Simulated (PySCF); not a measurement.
The PySCF input:
```python
from pyscf import gto, scf, mcscf
import numpy

mol = gto.Mole()
mol.atom = '''
    Sb   -0.00000000   -0.00000000   -1.26715205
    Sb    0.00000000    0.00000000    1.26715205
'''
mol.basis = 'def2-svp'
mol.ecp = {'Sb': 'def2-svp'}
mol.verbose = 4
mol.build()

mf = scf.RHF(mol)
mf.kernel()
mc = mcscf.CASSCF(mf, 8, 6)
mc.fix_spin_(ss=0.0)
mc.kernel()
occ = numpy.linalg.eigvalsh(mc.fcisolver.make_rdm1(mc.ci, mc.ncas, mc.nelecas))[::-1]
ss = mc.fcisolver.spin_square(mc.ci, mc.ncas, mc.nelecas)[0]
print('natural occupations', occ.round(4), ' <S^2>', round(ss, 4))
```

What does this run give for the natural occupations of the active orbitals, SCF-reference HOMO-LUMO gap, SCF-reference dipole moment, SCF-reference Mulliken (on the basis functions themselves) charges in atom order, SCF-reference HOMO energy?


```yaml
natural_occupations_of_the_active_orbitals: 1.95, 1.85, 1.85, 0.15, 0.15, 0.04, 0.01, 0.00
SCF-reference HOMO-LUMO gap: 7.62 eV
SCF-reference dipole moment: 0.00 D
SCF-reference Mulliken (on the basis functions themselves) charges in atom order: Sb1 0.00, Sb2 0.00
SCF-reference HOMO energy: -7.95 eV
```
